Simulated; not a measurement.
All-electron atom: Ts in [Rn] 5f14 6d10 7s2 7p5 (a chosen configuration; the ground configuration is not known). Calculated with a radial shooting solver on a logarithmic mesh with Libxc functionals: scalar-relativistic Kohn-Sham, SCAN, spin-polarised, spherical densities, finite nucleus; open shells are filled with parallel spins first (spin-orbit coupling, left out, can overturn this in heavy ions); meta-GGA in the generalised Kohn-Sham scheme; Fermi nuclear charge, rms radius 6.13 fm (estimated from 0.836 A^(1/3) + 0.57 fm).

Radial electron density D(r) = 4 pi r^2 rho(r):

r (bohr),D(r) (e/bohr),spin D(r)
0.0004298,40.47,-0.000103
0.0005919,55.96,-0.000139
0.0008086,75.07,-0.000180
0.001114,98.82,-0.000223
0.001533,125.9,-0.000253
0.002095,153.1,-0.000243
0.002885,177.1,-0.000140
0.003973,190.8,0.000155
0.005428,188.9,0.000780
0.007475,172.4,0.00198
0.01029,156.5,0.00390
0.01418,166.0,0.00628
0.01937,208.7,0.00768
0.02667,248.0,0.00562
0.03673,230.3,0.000112
0.05018,196.4,-0.000157
0.0691,229.1,0.0101
0.09516,242.0,0.00802
0.13,179.2,-0.0000969
0.179,191.4,0.0211
0.2465,163.4,0.00132
0.3368,87.07,0.0274
0.4638,86.78,0.0199
0.6388,58.70,0.0239
0.8727,33.08,0.110
1.202,19.66,-0.0471
1.655,9.410,0.210
2.261,4.531,0.516
3.114,1.989,0.368
4.288,0.5646,0.0854
5.858,0.08050,0.00630
8.067,0.004113,-0.000134

D(r) has 5 maxima, at r = 0.00448, 0.0287, 0.0851, 0.199, 0.453 bohr, and minima at 0.0112, 0.0514, 0.144, 0.371 bohr, inside which lie 1.76, 10.41, 30.25, 62.69 electrons.

The calculation behind this needed 0.69 s (wall time) on one thread (processor not recorded).
